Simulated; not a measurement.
Kinetic energies: the exact non-interacting value of the Kohn-Sham orbitals and orbital-free approximations, as 100 (|E| - |E exact|)/|E exact|, negative where the magnitude is too small. Species: Lr2+ [Rn] 5f14 7s1; Ne [Ne]; Tl+ [Hg]; Se4+ [Ar] 3d10 4s2. Method: non-relativistic Kohn-Sham, PBE, spin-polarised, spherical densities, point nucleus; computed with a radial shooting solver on a logarithmic mesh with Libxc functionals. Every spin shell is full or empty, so the densities are truly spherical. Functionals are evaluated on that one density, not self-consistently.

| functional | Lr2+ | Ne | Tl+ | Se4+ |
|---|---|---|---|---|
| exact (hartree) | 33556.3 | 128.563 | 18960.9 | 2395.98 |
| Thomas-Fermi | -4.24 | -8.55 | -4.60 | -6.03 |
| TF + vW | +28.26 | +61.71 | +30.66 | +41.38 |
| TF + vW/9 | -0.63 | -0.74 | -0.68 | -0.76 |
| TF + vW/5 | +2.26 | +5.50 | +2.45 | +3.45 |
| LC94 | +0.04 | -0.17 | +0.02 | 0.00 |
| APBEK | +0.06 | -0.03 | +0.05 | +0.08 |
| revAPBEK | +0.18 | +0.45 | +0.18 | +0.30 |
| Perdew 92 | -0.62 | -0.73 | -0.67 | -0.75 |
| Thakkar | -0.84 | -0.21 | -0.78 | -0.50 |
| Pearson | -0.76 | -2.53 | -0.83 | -1.14 |
| PG1 | +11.26 | +30.04 | +12.34 | +17.69 |
| DePristo-Kress | -0.19 | -0.41 | -0.20 | -0.11 |
| Ernzerhof | -0.45 | +0.16 | -0.47 | -0.40 |

Run times: 4 timed runs behind this took 0.11 to 0.39 s of wall time each, on one thread (processor not recorded).
